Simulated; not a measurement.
Problem. These are the eigenvalues of the occupied orbitals of an atom or ion with whole-number occupations (hartree). Calculated with a radial shooting solver on a logarithmic mesh with Libxc functionals: Dirac Kohn-Sham, PBE, spin-unpolarised, spherical densities, point nucleus.

orbital  eigenvalue
1s1/2     -5806.189
2s1/2     -1145.349
2p1/2     -1107.706
2p3/2     -842.7609
3s1/2     -305.7904
3p1/2     -288.9252
3p3/2     -225.9286
3d3/2     -201.0511
3d5/2     -189.3920
4s1/2     -89.00139
4p1/2     -81.19026
4p3/2     -63.76288
4d3/2     -51.95232
4d5/2     -48.94567
4f5/2     -33.40653
4f7/2     -32.55041
5s1/2     -26.88185
5p1/2     -23.58173
5p3/2     -18.81043
5d3/2     -14.05725
5d5/2     -13.33493
6s1/2      -9.42879
6p1/2      -8.23104
5f5/2      -7.79607
5f7/2      -7.64929
6p3/2      -7.05777

Which element is it, and in what charge state? The configuration may be excited. Open shells, if any, are shared by 2j + 1.

Solution. Z = 104, rutherfordium, charge +11: Rf11+ in [Rn] 5f7. The list shows which subshells hold electrons but not how many an open one holds; the 1s level, -5806.2 hartree, gives Z - s = 107.8 by -(Z - s)^2/2, which with screening and relativity narrows Z to a few neighbours, and the depths of the outer levels then fix element, charge and occupations together.

Run time: the run behind this took 0.18 s of wall time on one thread (processor not recorded).
